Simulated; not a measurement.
All-electron atom: Cr in [Ar] 3d5 4s1 (the NIST ground configuration). Calculated with a radial shooting solver on a logarithmic mesh with Libxc functionals: scalar-relativistic Kohn-Sham, PBEsol, spin-unpolarised, spherical densities, finite nucleus; Fermi nuclear charge, rms radius 3.6452 fm.

Unscreened Slater integrals over Kohn-Sham orbitals (eV). Empty in this configuration: 4p.

integral     value
F0(3d,3d)   17.414
F2(3d,3d)   7.5332
F4(3d,3d)   4.5982
F0(3d,4s)   9.0079
G2(3d,4s)   1.5268
F0(3d,3p)   20.680
F2(3d,3p)   9.2546
G1(3d,3p)   11.452
G3(3d,3p)   6.8191
F0(3d,3s)   21.216
G2(3d,3s)   8.5360
F0(3d,4p)   6.3357
F2(3d,4p)   1.2734
G1(3d,4p)  0.79102
G3(3d,4p)  0.54150
F0(4s,4s)   7.2156
F0(4s,3p)   9.4508
G1(4s,3p)  0.47435
F0(4s,3s)   9.4921
G0(4s,3s)  0.32999
F0(4s,4p)   5.6414
G1(4s,4p)   3.2414
F0(3p,3p)   25.480
F2(3p,3p)   12.709
F0(3p,3s)   26.284
G1(3p,3s)   17.400
F0(3p,4p)   6.4982
F2(3p,4p)  0.75023
G0(3p,4p)  0.15882
G2(3p,4p)  0.17655
F0(3s,3s)   27.172
F0(3s,4p)   6.5138
G1(3s,4p)  0.18504
F0(4p,4p)   4.7795
F2(4p,4p)   2.3703

Derived for the open shells (J is the average intra-shell exchange parameter used in DFT+U). 3d: Racah B = F2/49 - 5 F4/441 = 0.1016 eV, C = 35 F4/441 = 0.3649 eV, C/B = 3.59, F4/F2 = 0.610, J = (F2 + F4)/14 = 0.8665 eV.

The calculation behind this needed 0.09 s (wall time) on one thread (processor not recorded).
